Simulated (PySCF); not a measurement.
# Substituent effects on chemical shifts

Parent skeleton `[N:1]#[C:2][C:3]([SiH3:4])=[CH:5][SiH2:6][F:7]`; one hydrogen on atom 5 is replaced by X. Hydrogens on one atom are averaged.

How the numbers were obtained: GIAO PBE0/pcSseg-1 shieldings, coordinates at the GFN2-xTB level, in PySCF (non-relativistic, fast rotation and ring inversion assumed for equivalent nuclei, a single conformation, no solvent).

Shifts are taken against calculated references (same method and geometry level): ¹⁵N vs NH3; ¹³C, ²⁹Si, ¹H against TMS; ¹⁹F against CFCl3.

Parent (X = H): N1 333.3, C2 122.7, C3 136.4, Si4 -58.2, C5 178.0, Si6 -8.5, F7 -231.1, H(Si4) 4.37, H(Si6) 5.53 ppm. Effects are Δδ = δ(X) − δ(H), positive for deshielding.

Problem. Give Δδ (ppm) for X = CN, CH2CN, propynyl, N=CH2, CHF2, CH2SiH3, vinyl, CH2F.

Solution. 
```
       X                            SMILES     N1    C2     C3    Si4     C5   Si6     F7  H(Si4)  H(Si6)
      CN      N#C/C([SiH3])=C(/C#N)[SiH2]F  +26.9  -0.2  +15.8   -7.2  -26.5  -1.2  +13.1   +0.18   -0.03
   CH2CN     N#CC/C([SiH2]F)=C(\[SiH3])C#N   +3.0  +0.3   -4.0  -18.2   +2.7  -3.7   +2.5   +0.14   +0.02
propynyl     CC#C/C([SiH2]F)=C(\[SiH3])C#N   +5.4  +1.6   -4.0  -14.6   -9.0  -6.1   +7.7   -0.06   -0.14
   N=CH2      C=N/C([SiH2]F)=C(\[SiH3])C#N  -12.6  +0.9  -53.7  -19.7   +1.4  -8.5   +8.3   -0.20   -0.03
    CHF2    N#C/C([SiH3])=C(\[SiH2]F)C(F)F  +13.2  +0.6   +4.3   -8.2   -2.7  -1.0   -1.8   +0.14   +0.06
 CH2SiH3  N#C/C([SiH3])=C(/C[SiH3])[SiH2]F   -7.9  +1.1  -20.5  -20.0  +13.9  -3.4   +2.1   -0.02   -0.03
   vinyl      C=C/C([SiH2]F)=C(/[SiH3])C#N  +11.5  +0.2   -8.1   -8.3   -4.0  +6.4   +5.2   +0.11   +0.14
    CH2F       N#C/C([SiH3])=C(/CF)[SiH2]F   -3.4  +0.9  -14.5   -8.4   +2.6  +0.6   -3.1   +0.05   +0.00
```

Problem. Which position responds most, and to which substituents?

Solution. C3: from -53.7 ppm with N=CH2 to +15.8 ppm with CN.

Unscaled 19F shifts against computed CFCl3 carry errors that often reach 10 to 50 ppm. Experimental scales use liquid or dissolved standards, which lie at an offset from isolated NH3 (liquid NH3: subtract about 20 ppm). Unscaled 15N shifts of sp2 nitrogen come out 20 to 40 ppm too high even then.

Timing: 9 timed runs behind this (PBE0/pcSseg-1 NMR shielding; inputs of 13 to 19 atoms) needed 24 to 92 s of wall time each (median 77 s), on one thread of Arm Neoverse N1 or Arm Neoverse V2. The hosts were shared with other jobs.
